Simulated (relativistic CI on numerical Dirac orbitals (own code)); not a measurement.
Inner-shell lines of Ag²³⁺

These numbers are calculated, not measured: Dirac-Coulomb-Breit CI, separate exchange-only KLI orbitals for each configuration, QED by a radiative potential, unscaled Slater integrals (own radial code, finite nucleus).

CI space (outside the closed core 2s2 2p6 3s2 3p6): 1s²3d⁶, 1s3d⁶4p. Levels of other configurations are missing.

The table holds the strongest lines. The upper levels have an inner-shell vacancy. Auger decay, open to those above the ionisation limit, is not computed, and radiative decays to configurations outside the model are missing too. Absolute energies can be off by a few tenths of a per cent, so close lines can change order. LS names give the leading component, which can be well under half, for lower levels too. Brackets number the levels in order of energy.

```csv
E (eV),Upper,Lower,A (s⁻¹),gA (s⁻¹)
25739.8,1s3d⁶4p ³I°7 [62],1s²3d⁶ ³H6 [7],7.17e+13,1.08e+15
25751.8,1s3d⁶4p ⁵F°5 [61],1s²3d⁶ ⁵D4 [1],1.67e+14,1.84e+15
25752.4,1s3d⁶4p ³I°7 [159],1s²3d⁶ ³H6 [7],1.89e+14,2.84e+15
25752.8,1s3d⁶4p ³I°5 [143],1s²3d⁶ ³H4 [6],1.59e+14,1.75e+15
25752.9,1s3d⁶4p ⁵F°4 [93],1s²3d⁶ ⁵D3 [3],1.59e+14,1.44e+15
25753.0,1s3d⁶4p ³G°5 [337],1s²3d⁶ ³F4 [27],9.87e+13,1.09e+15
25753.2,1s3d⁶4p ³D°3 [175],1s²3d⁶ ³P2 [9],1.56e+14,1.09e+15
25753.3,1s3d⁶4p ³H°6 [166],1s²3d⁶ ³H5 [8],1.37e+14,1.79e+15
25753.4,1s3d⁶4p ³H°6 [234],1s²3d⁶ ³G5 [14],1.75e+14,2.28e+15
25753.5,1s3d⁶4p ¹K°7 [264],1s²3d⁶ ¹I6 [19],1.70e+14,2.56e+15
25753.6,1s3d⁶4p ³I°5 [218],1s²3d⁶ ³H4 [12],1.73e+14,1.90e+15
25753.7,1s3d⁶4p ¹G°4 [303],1s²3d⁶ ¹F3 [24],1.50e+14,1.35e+15
25754.5,1s3d⁶4p ¹H°5 [312],1s²3d⁶ ¹G4 [23],1.71e+14,1.88e+15
25754.6,1s3d⁶4p ¹H°5 [277],1s²3d⁶ ¹I6 [19],9.40e+13,1.03e+15
25754.6,1s3d⁶4p ³H°6 [177],1s²3d⁶ ³H6 [7],1.23e+14,1.60e+15
25754.7,1s3d⁶4p ¹H°5 [372],1s²3d⁶ ¹G4 [32],1.52e+14,1.67e+15
25755.0,1s3d⁶4p ¹I°6 [282],1s²3d⁶ ¹I6 [19],1.88e+14,2.44e+15
25755.8,1s3d⁶4p ³F°4 [353],1s²3d⁶ ³F4 [27],1.45e+14,1.31e+15
25756.1,1s3d⁶4p ¹F°3 [390],1s²3d⁶ ¹D2 [33],1.75e+14,1.22e+15
25756.3,1s3d⁶4p ¹G°4 [379],1s²3d⁶ ¹G4 [32],1.35e+14,1.22e+15
```

Timing: the run behind this took 0.39 s on one thread (processor not recorded).
